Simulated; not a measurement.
Values are calculated unless marked as measured or tabulated.
Exchange energies: the exact (Fock) value of the Kohn-Sham orbitals and density-functional approximations, as 100 (|E| - |E exact|)/|E exact|, negative where the magnitude is too small. Species: Fr [Rn] 7s1; Cs45+ [Ne]; Ba2+ [Xe]; C2+ [He] 2s2; Cs4+ [Kr] 4d10 5s2 5p3. Level of theory: non-relativistic Kohn-Sham, PBE, spin-polarised, spherical densities, point nucleus (a radial shooting solver on a logarithmic mesh with Libxc functionals). Every spin shell is full or empty, so the densities are truly spherical. Functionals are evaluated on that one density, not self-consistently.

functional,Fr,Cs45+,Ba2+,C2+,Cs4+
exact (hartree),-394.333,-90.9374,-188.849,-4.30517,-182.902
LDA,-3.70,-8.12,-4.66,-12.83,-4.70
B88,+0.02,-0.38,+0.01,-0.15,+0.02
PBEsol,-1.78,-3.79,-2.20,-5.27,-2.21
revPBE,-0.30,-0.56,-0.31,+0.28,-0.30
PW91,0.00,-0.62,-0.02,-0.62,-0.01
OPTX,+1.94,+0.01,+1.33,+0.01,+1.33
AM05,-3.53,-7.02,-4.36,-10.12,-4.39
SOGGA,-1.79,-3.85,-2.21,-5.41,-2.22
G96,+0.43,-0.10,+0.35,-0.14,+0.35
EV93,-0.58,+0.63,-0.39,+4.64,-0.34
APBE,+0.19,+0.01,+0.27,+0.62,+0.28
TPSS,-0.49,-0.20,-0.34,+0.51,-0.33
r2SCAN,-0.23,-0.05,-0.14,-0.38,-0.13
MS2,-0.71,-0.35,-0.62,+0.58,-0.61
MVS,+0.03,-0.32,+0.05,-0.54,+0.06

Run times: 5 timed runs behind this took 0.07 to 0.3 s of wall time each (median 0.2 s), on one thread (processor not recorded).
